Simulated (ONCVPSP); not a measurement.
Fr (Z = 87) ONCV: all-electron and pseudo phase curves

```
Element                 : Fr
Generator               : ONCVPSP 4.0.1
Type                    : optimised norm-conserving Vanderbilt (ONCV)
Functional              : PBE
Relativity              : fully relativistic
Frozen core             : [Xe] 4f14 5d10
Valence charge          : 9
Reference configuration : 6s2 6p6 7s0.5 (charge +0.5)
Partial waves           : 6s+7s: rc 3.35 bohr, ncon 4, nbas 7, qcut 3.9 1/bohr, 2 projectors; 6p: rc 3.45 bohr, ncon 4, nbas 8, qcut 4.7 1/bohr, 2 projectors, debl 3.3 Ha; d scattering state at 0.07 Ha: rc 2.65 bohr, ncon 4, nbas 8, qcut 3.2 1/bohr, 3 projectors, debl 3.5 Ha
Local potential         : polynomial inside 2.25 bohr (lpopt 5, dvloc0 6 Ha)
Core correction         : Teter function, fcfact 6, rcfact 1.6
```

Open shells are filled in proportion to 2j + 1.

In the d channel the program set the typed energies aside and used 0.050, 3.550, 7.050 Ha (j = l + 1/2; the other j can differ).

The phase is arctan(r·R′/R) of the radial function R(r), unwrapped; energies in Ha, scanned from -3 to 5 Ha. A pole is an energy at which the radial function vanishes at the test radius. The pseudo phase is shifted by a multiple of π to meet the all-electron one at the reference energy, and phase errors are pseudo minus all-electron; the curves can meet again beyond the range given. Levels narrower than the energy grid can be missing from the lists of poles.

For each channel, where are the poles, and over which energies does the pseudopotential scatter like the atom?

```tsv
channel	radius (bohr)	reference energy (Ha)	poles, all-electron	poles, pseudo	unbroken range about the reference energy with phases within 0.05 rad	phase error 1 Ha above the reference energy (rad)
s	3.41	-0.15	-1.09, 1.12, 4.36	-1.09, 1.10, 3.77	below 1.9	-0.003
p3/2	3.51	-0.49	-0.36, 1.73, 4.95	-0.36, 1.70, 4.67	below 0.3	-0.117
p1/2	3.51	-0.66	-0.58, 1.42, 4.51	-0.58, 1.38, 4.37	below 0.1	-0.082
d5/2	2.70	0.05	-2.11, 1.33	1.32	above -2.0	-0.002
d3/2	2.70	0.05	-2.29, 1.24	1.23	above -2.2	-0.002
```

Phases in the s channel:

```tsv
E (Ha)	all-electron	pseudo
-2.98	1.420	1.420
-2.76	1.411	1.411
-2.54	1.401	1.401
-2.32	1.389	1.389
-2.10	1.373	1.373
-1.88	1.352	1.352
-1.66	1.320	1.320
-1.44	1.256	1.256
-1.22	0.760	0.759
-1.00	-1.720	-1.720
-0.78	-1.855	-1.855
-0.56	-1.984	-1.984
-0.34	-2.234	-2.234
-0.12	-2.953	-2.953
0.10	-3.992	-3.992
0.32	-4.384	-4.385
0.54	-4.540	-4.542
0.76	-4.625	-4.627
0.98	-4.682	-4.686
1.20	-4.728	-4.734
1.42	-4.772	-4.782
1.64	-4.821	-4.840
1.86	-4.888	-4.935
2.08	-5.010	-5.169
2.30	-5.352	-6.336
2.52	-6.685	-7.423
2.74	-7.433	-7.641
2.96	-7.622	-7.727
3.18	-7.705	-7.776
3.40	-7.753	-7.810
3.62	-7.785	-7.838
3.84	-7.810	-7.862
4.06	-7.830	-7.887
4.28	-7.848	-7.916
4.50	-7.865	-7.954
4.72	-7.882	-8.017
4.94	-7.901	-8.162
```

Cost: the ONCVPSP run behind this took 6.5 s (wall time) on one thread (processor not recorded).
